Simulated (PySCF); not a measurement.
**Curvature of the energy in the electron number along the 6p block, charge +1**

Calculated with PySCF 2.14, in def2-TZVP with the def2 core potential (60 electrons), ECP: one orbital is emptied in steps, and each cell gives the departure of E from the straight line at half an electron, in eV (from a cubic fit). The exact functional gives zero.

```
species   orbital    LDA    PBE  r2SCAN   PBE0  BHandHLYP  LC-wPBE  wB97X   UHF
    Tl⁺   6s beta  -1.08  -1.07   -0.97  -0.77      -0.51    -0.09  -0.20  0.08
    Pb⁺  6p alpha  -0.90  -0.88   -0.80  -0.64      -0.44    -0.03  -0.12  0.06
    Bi⁺  6p alpha  -0.98  -0.94   -0.86  -0.68      -0.46    -0.05  -0.13  0.09
    At⁺   6p beta  -1.04  -1.00   -0.89  -0.71      -0.48    -0.04  -0.24  0.15
    Rn⁺   6p beta  -1.10  -1.06   -0.95  -0.75      -0.49    -0.07  -0.23  0.17
```

**Question.** Estimate the missing row, Po⁺.

**Answer.** The calculation gives LDA -1.04; PBE -1.01; r2SCAN -0.93; PBE0 -0.73; BHandHLYP -0.48; LC-wPBE -0.07; wB97X -0.15; UHF 0.10.

**Question.** How does the mean departure depend on the functional?

**Answer.** LDA -1.02 eV; PBE -0.99 eV; r2SCAN -0.90 eV; PBE0 -0.71 eV; BHandHLYP -0.47 eV; LC-wPBE -0.06 eV; wB97X -0.18 eV; UHF 0.11 eV. Semilocal functionals are convex (delocalisation error), Hartree-Fock is concave or straight, and exact exchange removes curvature roughly in proportion to its share, so among the functionals the range-separated hybrids usually come closest to zero.

No spin-orbit coupling is included.

Cost: 48 timed runs behind this needed 0.28 to 9.3 s of wall time each (median 3.9 s), on one thread of AMD EPYC 9R45 or Arm Neoverse V2. The hosts were shared with other jobs.
